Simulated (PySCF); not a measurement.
Molecule: `C=CO[SiH2]N`, C2H7NOSi.

Numbering as in the mapped SMILES `[CH2:1]=[CH:2][O:3][SiH2:4][NH2:5]`. Hydrogens are named by the atom that carries them. Ha(C1) is cis to O3; Hb(C1) is trans to O3.

Spin–spin couplings on one PBE0-D3(BJ)/def2-SVP geometry, PySCF 2.14.0 with density-fitted response routines, gas phase, non-relativistic, equivalent pairs averaged (spin–dipole term only in couplings to heteroatoms); isotopes 29Si, 1H, 13C, 15N, 17O; basis pcJ-1.

Task: How do the couplings (Hz) change with the functional? Times are CPU seconds on shared hosts with different chips, so compare them loosely.

Result: 
```tsv
functional	functions	1J(Si4,H(Si4))	1J(C2,H(C2))	1J(C1,Hb(C1))	1J(C1,Ha(C1))	1J(N5,H(N5))	1J(C1,C2)	1J(O3,Si4)	core-s
LDA	209	-222.9	148.3	135.7	124.7	-67.3	62.8	-47.5	18
PBE	209	-244.6	174.7	158.9	147.9	-75.0	75.8	-45.8	25
KT2	209	-277.5	188.7	171.1	157.8	-80.8	63.1	-45.4	26
B3LYP	209	-270.0	190.5	174.0	162.2	-81.6	84.3	-38.3	48
PBE0	209	-251.8	181.2	164.3	152.9	-77.7	81.7	-36.2	31
B97-2	209	-261.1	173.7	157.7	147.2	-75.0	80.8	-31.6	30
BHandHLYP	209	-281.8	205.3	187.1	175.0	-87.1	97.1	-27.5	35
CAM-B3LYP	209	-266.3	188.2	171.4	159.4	-80.9	83.2	-34.5	44
``` Left out for a near triplet instability: HF/pcJ-1.

Hardware used for the timed runs behind this: one thread of Arm Neoverse V1 (where recorded). Some machines were shared with other jobs.
